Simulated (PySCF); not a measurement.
The PySCF input:
```python
from pyscf import gto, scf

mol = gto.Mole()
mol.atom = '''
    N    -1.09818464    0.24883739    0.18204870
    C     0.11446458   -0.30354462    0.21455972
    O     1.09913303    0.03243851   -0.41900695
    H    -2.48693368   -0.60904139    1.39866402
'''
mol.basis = 'sto-3g'
mol.spin = 2
mol.verbose = 4
mol.build()

mf = scf.UHF(mol)
mf.kernel()
```

Q: What does this run give for the nuclear repulsion energy, number of basis functions, total energy, dipole moment, HOMO energy?

A: 
```
Property                          Value
-------------------------  ------------
nuclear repulsion energy     54.4401 Eh
number of basis functions            16
total energy               -165.3151 Eh
dipole moment                    1.17 D
HOMO energy                    -8.42 eV
```

The molecule is isocyanic acid (HNCO) as a triplet, with its N–H bond stretched to twice its length. The UHF state is spin-contaminated (⟨S²⟩ = 2.27, against 2 for a pure triplet) and isn't shown to be the lowest.
